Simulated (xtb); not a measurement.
xtb input (GFN1-xTB):

```bash
xtb mol.xyz --gfn 1 --sp --chrg -1 --uhf 0
```
mol.xyz:
```
12

C     -0.96798096    -1.14464249    -0.39569881
C      0.21044488    -0.29318196    -0.04211909
C      1.55264099    -0.94862034    -0.02363390
C      0.05025823     1.04512303     0.25357996
O     -1.00247187     1.75129764     0.28449531
H     -1.11070197    -1.99527446     0.29582404
H     -1.87181333    -0.53147957    -0.36753207
H     -0.89117574    -1.59364364    -1.40299560
H      1.84388399    -1.38535606    -0.99883485
H      2.32972068    -0.22466816     0.24793753
H      1.62471577    -1.78633187     0.69721427
H      1.02296678     1.55430317     0.49965522
```

End of the output:

```
         :::::::::::::::::::::::::::::::::::::::::::::::::::::
         ::                     SUMMARY                     ::
         :::::::::::::::::::::::::::::::::::::::::::::::::::::
         :: total energy             -17.130328949499 Eh    ::
         :: gradient norm              0.030619178821 Eh/a0 ::
         :: HOMO-LUMO gap              4.689815285573 eV    ::
         ::.................................................::
         :: SCC energy               -17.320215199689 Eh    ::
         :: -> electrostatic           0.183712509310 Eh    ::
         :: repulsion energy           0.193544229013 Eh    ::
         :: dispersion energy         -0.003657978823 Eh    ::
         :: halogen bond corr.         0.000000000000 Eh    ::
         :: add. restraining           0.000000000000 Eh    ::
         :: total charge              -1.000000000000 e     ::
         :::::::::::::::::::::::::::::::::::::::::::::::::::::

           -------------------------------------------------
          |                Property Printout                |
           -------------------------------------------------

    * Orbital Energies and Occupations

         #    Occupation            Energy/Eh            Energy/eV
      -------------------------------------------------------------
         1        2.0000           -0.4923675             -13.3980
       ...           ...                  ...                  ...
         3        2.0000           -0.4407483             -11.9934
         4        2.0000           -0.4058154             -11.0428
         5        2.0000           -0.3656964              -9.9511
         6        2.0000           -0.3512128              -9.5570
         7        2.0000           -0.3480411              -9.4707
         8        2.0000           -0.3364740              -9.1559
         9        2.0000           -0.3254742              -8.8566
        10        2.0000           -0.3013145              -8.1992
        11        2.0000           -0.2852782              -7.7628
        12        2.0000           -0.2801085              -7.6221
        13        2.0000           -0.2696286              -7.3370
        14        2.0000           -0.1757240              -4.7817
        15        2.0000           -0.1419917              -3.8638 (HOMO)
        16                          0.0303558               0.8260 (LUMO)
        17                          0.0391610               1.0656
Note: The following floating-point exceptions are signalling: IEEE_DENORMAL
normal termination of xtb
        18                          0.0536537               1.4600
        19                          0.0960902               2.6147
        20                          0.0962421               2.6189
        21                          0.1228251               3.3422
        22                          0.1323209               3.6006
        23                          0.1422548               3.8710
        24                          0.3310732               9.0090
        25                          0.3400655               9.2537
        26                          0.3947872              10.7427
       ...                                ...                  ...
        34                          0.8397390              22.8505
      -------------------------------------------------------------
                  HL-Gap            0.1723475 Eh            4.6898 eV
             Fermi-level           -0.0558179 Eh           -1.5189 eV

  Mulliken/CM5 charges         n(s)   n(p)   n(d)
     1C    -0.04821 -0.18856   0.991  3.057  0.000
     2C    -0.24493 -0.26710   1.041  3.204  0.000
     3C    -0.05598 -0.19684   0.998  3.058  0.000
     4C     0.27570  0.26030   0.991  2.733  0.000
     5O    -0.72101 -0.77046   1.753  4.968  0.000
     6H    -0.03308  0.01708   1.033  0.000  0.000
     7H     0.01556  0.07160   0.984  0.000  0.000
     8H    -0.03308  0.01708   1.033  0.000  0.000
     9H    -0.02739  0.02235   1.027  0.000  0.000
    10H    -0.01288  0.03909   1.013  0.000  0.000
    11H    -0.02739  0.02235   1.027  0.000  0.000
    12H    -0.08733 -0.02690   1.087  0.000  0.000

Wiberg/Mayer (AO) data.
largest (>0.10) Wiberg bond orders for each atom

 ---------------------------------------------------------------------------
     #   Z sym  total        # sym  WBO       # sym  WBO       # sym  WBO
 ---------------------------------------------------------------------------
     1   6 C    3.990 --     2 C    1.013     7 H    0.983     6 H    0.981
                             8 H    0.981
     2   6 C    3.821 --     4 C    1.554     3 C    1.014     1 C    1.013
                             5 O    0.210
     3   6 C    3.986 --     2 C    1.014    10 H    0.984    11 H    0.979
                             9 H    0.979
     4   6 C    3.963 --     2 C    1.554     5 O    1.409    12 H    0.935
     5   8 O    1.725 --     4 C    1.409     2 C    0.210
     6   1 H    1.015 --     1 C    0.981
     7   1 H    1.023 --     1 C    0.983
     8   1 H    1.015 --     1 C    0.981
     9   1 H    1.017 --     3 C    0.979
    10   1 H    1.016 --     3 C    0.984
    11   1 H    1.017 --     3 C    0.979
    12   1 H    1.011 --     4 C    0.935
 ---------------------------------------------------------------------------

Topologies differ in total number of bonds
Writing topology from bond orders to xtbtopo.mol

 dipole moment from electron density (au)
     X       Y       Z
   1.2498  -1.7639  -0.2555  total (Debye):    5.533

           -------------------------------------------------
          | TOTAL ENERGY              -17.130328949499 Eh   |
          | GRADIENT NORM               0.030619178821 Eh/α |
          | HOMO-LUMO GAP               4.689815285573 eV   |
           -------------------------------------------------

------------------------------------------------------------------------
------------------------------------------------------------------------
 total:
 SCF:
```
